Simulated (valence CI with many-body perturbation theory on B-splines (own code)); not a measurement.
## Fm⁹³⁺: E2, M1 decay

Computed by configuration interaction combined with many-body perturbation theory (CI+MBPT): five valence electrons over a frozen Dirac-Fock core [He], radial functions for each j: 11 s, 11 p, 10 d, 8 f, 5 g, 2 h, with the one-electron correlation potential Σ1, the two-electron term Σ2, the three-electron term Σ3, Breit, model QED; selected CI, second order for the rest, scaled by the run's own slope (own B-spline code, finite nucleus).

No measured spectrum was set against this ion. As an estimate, large intervals hold to a few tenths of a per cent, small ones and those within an open d or f shell to about a per cent. Among the levels kept, up to 7700 cm⁻¹ of a level comes from second order outside the variational space, and about a tenth of that is noise between levels of different J, which matters for small intervals.

Lines 1 to 50 of 101 in falling wavelength, among levels below 234920 × 10³ cm⁻¹, chosen from the decays that carry over 1 % of a level's rate. Wavelengths and rates use the calculated energies. Electric multipoles are in the length gauge, E1 and E2 with the static RPA response of the core. Weak lines are less certain than strong ones. Lines between different terms over intervals too small for the method are left out, as are lines whose strength nearly cancels.

Levels are named by their leading jj configuration (3d3/2^4 stands for four electrons in 3d with j = 3/2), which in mixed levels can hold well under half, so a name can repeat and another be missing. Letters in brackets count levels of one name in rising energy.

| λ vac (Å) | Upper | Lower | Type | A (s⁻¹) | Branch % |
| --- | --- | --- | --- | --- | --- |
| 2.936 | (2s^2 2p1/2^2 6h11/2) J=11/2 | (2s^2 2p1/2^2 4f7/2) J=7/2 | E2 | 2.05e+12 | 1.6 |
| 2.889 | (2s^2 2p1/2^2 6h9/2) J=9/2 | (2s^2 2p1/2^2 4f5/2) J=5/2 | E2 | 1.96e+12 | 1.5 |
| 2.060 | (2s^2 2p1/2 2p3/2^2) J=3/2 | (2s^2 2p1/2^2 2p3/2) J=3/2 | M1 | 1.81e+12 | 99.3 |
| 2.054 | (2s^2 2p1/2 2p3/2^2) J=5/2 | (2s^2 2p1/2^2 2p3/2) J=3/2 | M1 | 2.99e+11 | 87.2 |
| 2.054 | (2s^2 2p1/2 2p3/2^2) J=5/2 | (2s^2 2p1/2^2 2p3/2) J=3/2 | E2 | 4.38e+10 | 12.8 |
| 2.052 | (2s^2 2p1/2 2p3/2 3p3/2) J=5/2 [a] | (2s^2 2p1/2^2 3p3/2) J=3/2 | M1 | 1.14e+12 | 2.3 |
| 2.050 | (2s^2 2p1/2 2p3/2 3p3/2) J=1/2 [a] | (2s^2 2p1/2^2 3p3/2) J=3/2 | M1 | 8.68e+11 | 1.7 |
| 2.050 | (2s^2 2p3/2^3) J=3/2 | (2s^2 2p1/2 2p3/2^2) J=1/2 | M1 | 4.55e+11 | 8.8 |
| 2.048 | (2s^2 2p1/2 2p3/2 3p1/2) J=1/2 | (2s^2 2p1/2^2 3p1/2) J=1/2 | M1 | 1.23e+12 | 10.2 |
| 2.047 | (2s^2 2p1/2 2p3/2 3p1/2) J=3/2 [a] | (2s^2 2p1/2^2 3p1/2) J=1/2 | M1 | 8.56e+11 | 6.2 |
| 2.046 | (2s^2 2p1/2 2p3/2 3d5/2) J=9/2 | (2s^2 2p1/2^2 3d5/2) J=5/2 | E2 | 2.40e+10 | 1.2 |
| 2.038 | (2s^2 2p3/2^2 3p1/2) J=3/2 | (2s^2 2p1/2 2p3/2 3p1/2) J=3/2 [b] | M1 | 9.68e+11 | 3.4 |
| 2.035 | (2s^2 2p1/2 2p3/2 3p3/2) J=3/2 [b] | (2s^2 2p1/2^2 3p3/2) J=3/2 | M1 | 7.21e+11 | 1.6 |
| 2.023 | (2s^2 2p1/2 2p3/2^2) J=1/2 | (2s^2 2p1/2^2 2p3/2) J=3/2 | M1 | 9.38e+11 | 96.5 |
| 2.023 | (2s^2 2p1/2 2p3/2^2) J=1/2 | (2s^2 2p1/2^2 2p3/2) J=3/2 | E2 | 3.37e+10 | 3.5 |
| 2.019 | (2s^2 2p3/2^3) J=3/2 | (2s^2 2p1/2 2p3/2^2) J=5/2 | M1 | 4.76e+11 | 9.1 |
| 2.019 | (2s^2 2p3/2^3) J=3/2 | (2s^2 2p1/2 2p3/2^2) J=5/2 | E2 | 7.16e+10 | 1.4 |
| 2.015 | (2s^2 2p1/2 2p3/2 3p1/2) J=3/2 [b] | (2s^2 2p1/2^2 3p1/2) J=1/2 | M1 | 3.75e+11 | 1.5 |
| 2.013 | (2s^2 2p3/2^3) J=3/2 | (2s^2 2p1/2 2p3/2^2) J=3/2 | M1 | 1.88e+12 | 36.2 |
| 2.010 | (2s^2 2p3/2^2 3p1/2) J=5/2 | (2s^2 2p1/2 2p3/2 3p1/2) J=5/2 | M1 | 8.87e+11 | 3.1 |
| 2.007 | (2s^2 2p3/2^2 3p1/2) J=5/2 | (2s^2 2p1/2 2p3/2 3p1/2) J=3/2 [a] | M1 | 8.99e+11 | 3.2 |
| 2.005 | (2s^2 2p3/2^2 3p1/2) J=3/2 | (2s^2 2p1/2 2p3/2 3p1/2) J=1/2 | M1 | 7.83e+11 | 2.7 |
| 2.005 | (2s^2 2p3/2^2 3p1/2) J=1/2 | (2s^2 2p1/2 2p3/2 3p1/2) J=3/2 [b] | M1 | 3.87e+11 | 1.4 |
| 1.975 | (2s^2 2p3/2^2 3p1/2) J=1/2 | (2s^2 2p1/2 2p3/2 3p1/2) J=3/2 [a] | M1 | 9.12e+11 | 3.3 |
| 1.974 | (2s^2 2p3/2^2 3p1/2) J=1/2 | (2s^2 2p1/2 2p3/2 3p1/2) J=1/2 | M1 | 6.52e+11 | 2.4 |
| 1.416 | (2s^2 2p1/2^2 5g9/2) J=9/2 | (2s^2 2p1/2^2 3d5/2) J=5/2 | E2 | 7.64e+12 | 2.2 |
| 1.356 | (2s^2 2p1/2^2 5g7/2) J=7/2 | (2s^2 2p1/2^2 3d3/2) J=3/2 | E2 | 7.16e+12 | 2.1 |
| 1.212 | (2s^2 2p1/2^2 6g9/2) J=9/2 | (2s^2 2p1/2^2 3d5/2) J=5/2 | E2 | 5.61e+12 | 2.8 |
| 1.167 | (2s^2 2p1/2^2 6g7/2) J=7/2 | (2s^2 2p1/2^2 3d3/2) J=3/2 | E2 | 5.32e+12 | 2.6 |
| 0.7837 | (2s^2 2p1/2 2p3/2 3p1/2) J=1/2 | (2s^2 2p1/2 2p3/2^2) J=1/2 | M1 | 4.83e+11 | 4.0 |
| 0.7834 | (2s^2 2p1/2 2p3/2 3p1/2) J=3/2 [a] | (2s^2 2p1/2 2p3/2^2) J=1/2 | E2 | 1.42e+12 | 10.3 |
| 0.7834 | (2s^2 2p1/2 2p3/2 3p1/2) J=3/2 [a] | (2s^2 2p1/2 2p3/2^2) J=1/2 | M1 | 2.66e+11 | 1.9 |
| 0.7830 | (2s^2 2p1/2 2p3/2 3p1/2) J=5/2 | (2s^2 2p1/2 2p3/2^2) J=1/2 | E2 | 3.14e+12 | 19.6 |
| 0.7799 | (2s^2 2p1/2^2 3p1/2) J=1/2 | (2s^2 2p1/2^2 2p3/2) J=3/2 | E2 | 1.61e+13 | 91.2 |
| 0.7799 | (2s^2 2p1/2^2 3p1/2) J=1/2 | (2s^2 2p1/2^2 2p3/2) J=3/2 | M1 | 1.46e+12 | 8.3 |
| 0.7792 | (2s^2 2p1/2 2p3/2 3p1/2) J=1/2 | (2s^2 2p1/2 2p3/2^2) J=5/2 | E2 | 3.26e+12 | 27.0 |
| 0.7789 | (2s^2 2p1/2 2p3/2 3p1/2) J=3/2 [a] | (2s^2 2p1/2 2p3/2^2) J=5/2 | M1 | 9.28e+11 | 6.8 |
| 0.7789 | (2s^2 2p1/2 2p3/2 3p1/2) J=3/2 [a] | (2s^2 2p1/2 2p3/2^2) J=5/2 | E2 | 2.80e+11 | 2.0 |
| 0.7789 | (2s^2 2p1/2 2p3/2 3p1/2) J=3/2 [b] | (2s^2 2p1/2 2p3/2^2) J=1/2 | E2 | 1.72e+12 | 6.9 |
| 0.7785 | (2s^2 2p1/2 2p3/2 3p1/2) J=5/2 | (2s^2 2p1/2 2p3/2^2) J=5/2 | E2 | 9.06e+12 | 56.6 |
| 0.7785 | (2s^2 2p1/2 2p3/2 3p1/2) J=5/2 | (2s^2 2p1/2 2p3/2^2) J=5/2 | M1 | 6.93e+11 | 4.3 |
| 0.7783 | (2s^2 2p1/2 2p3/2 3p1/2) J=1/2 | (2s^2 2p1/2 2p3/2^2) J=3/2 | E2 | 4.90e+12 | 40.5 |
| 0.7783 | (2s^2 2p1/2 2p3/2 3p1/2) J=1/2 | (2s^2 2p1/2 2p3/2^2) J=3/2 | M1 | 1.24e+12 | 10.2 |
| 0.7781 | (2s^2 2p1/2 2p3/2 3p1/2) J=3/2 [a] | (2s^2 2p1/2 2p3/2^2) J=3/2 | E2 | 9.31e+12 | 67.8 |
| 0.7776 | (2s^2 2p1/2 2p3/2 3p1/2) J=5/2 | (2s^2 2p1/2 2p3/2^2) J=3/2 | E2 | 2.27e+12 | 14.2 |
| 0.7772 | (2s^2 2p3/2^2 3p1/2) J=5/2 | (2s^2 2p3/2^3) J=3/2 | E2 | 1.12e+13 | 39.6 |
| 0.7771 | (2s^2 2p3/2^2 3p1/2) J=3/2 | (2s^2 2p3/2^3) J=3/2 | E2 | 3.23e+12 | 11.3 |
| 0.7771 | (2s^2 2p3/2^2 3p1/2) J=3/2 | (2s^2 2p3/2^3) J=3/2 | M1 | 1.46e+12 | 5.1 |
| 0.7744 | (2s^2 2p1/2 2p3/2 3p1/2) J=3/2 [b] | (2s^2 2p1/2 2p3/2^2) J=5/2 | E2 | 8.82e+12 | 35.2 |
| 0.7735 | (2s^2 2p1/2 2p3/2 3p1/2) J=3/2 [b] | (2s^2 2p1/2 2p3/2^2) J=3/2 | E2 | 1.07e+12 | 4.3 |

Cost: the calculation behind this took 2.2 min of wall time on one thread of Arm Neoverse V1. The host was shared with other jobs, which can slow a run.
